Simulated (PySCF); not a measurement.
# How exact exchange moves a shielding

Molecule: SMILES C[Si]1(P)CC1, C₃H₉PSi.

Geometry (Å), atoms numbered from 1 in this order:
```xyz
14

C     1.030   -1.510   -0.205
Si    0.153    0.127    0.032
P     1.354    1.987    0.393
C    -1.571    0.159    0.732
C    -1.496    0.409   -0.786
H     1.649   -1.760    0.670
H     0.288   -2.311   -0.345
H     1.683   -1.482   -1.091
H     2.187    1.403    1.399
H     2.294    1.730   -0.653
H    -1.887    1.004    1.354
H    -2.031   -0.785    1.051
H    -1.905   -0.378   -1.430
H    -1.768    1.412   -1.132
```

GIAO shieldings (ppm, equivalent atoms averaged) in PySCF 2.14 on the PBE0-D3(BJ)/def2-SVP geometry, basis pcSseg-1, gas phase, non-relativistic:

| functional | exact exchange (%) | σ(C4/C5) | σ(Si2) |
| --- | --- | --- | --- |
| BLYP | 0 | 175.8 | 419.7 |
| BP86 | 0 | 179.8 | 431.5 |
| PBE | 0 | 180.1 | 433.0 |
| PBE0 | 25 | 186.4 | 449.7 |
| mPW1PW91 | 25 | 185.5 | 447.8 |
| BHandHLYP | 50 | 188.4 | 453.5 |
| HF | 100 | 198.6 | 486.4 |

Question: Fit each shielding as a line in the percentage of exact exchange.

Answer: σ(C4/C5) = 179.3 + 0.20 x (rms 1.7 ppm); σ(Si2) = 429.7 + 0.57 x (rms 5.1 ppm). The functionals also differ in their semilocal parts, which the line can't hold; Hartree–Fock has no correlation at all.

Question: What does the line predict for B3LYP (20 %), and what does the run give?

Answer: σ(C4/C5): 183.3 predicted, 181.3 computed; σ(Si2): 441.1 predicted, 433.9 computed ppm.

Timing: 8 timed runs behind this (inputs of 14 atoms) took 5.6 to 17 s of wall time each (median 11 s), on one thread of Arm Neoverse V1 or Intel Xeon Platinum 8488C. Of these: HF/pcSseg-1 NMR shielding, 5.6 s; BHandHLYP/pcSseg-1 NMR shielding, 11 s; BP86/pcSseg-1 NMR shielding, 16 s; BLYP/pcSseg-1 NMR shielding, 17 s. The times give a sense of scale, and aren't a controlled comparison. The hosts were shared, so the times are rough.
